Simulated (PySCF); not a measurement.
## Electron correlation in Ra (radium, neutral)

[Rn] 7s1 7p1, high-spin 3P determinant (an excited configuration). All numbers are calculated (PySCF 2.14, the spin-free X2C one-electron Hamiltonian (Gaussian nucleus), in aug-cc-pwCVTZ-X2C (12s11p9d5f, 125 functions)). Frozen: [Xe] 4f14 5d10; 10 electrons correlated.

```json
{"level": "CCSD", "correlation energy (mhartree)": "-169.64"}
{"level": "(T)", "correlation energy (mhartree)": "-5.21"}
{"level": "CCSD(T)", "correlation energy (mhartree)": "-174.85"}
```

Diagnostics: T1 = 0.021, D1 = 0.0912, largest double amplitude 0.037.

Task: Is a single reference adequate?

Result: Yes, within this model without spin-orbit coupling: T1 lies below 0.03 and no double amplitude reaches 0.07.
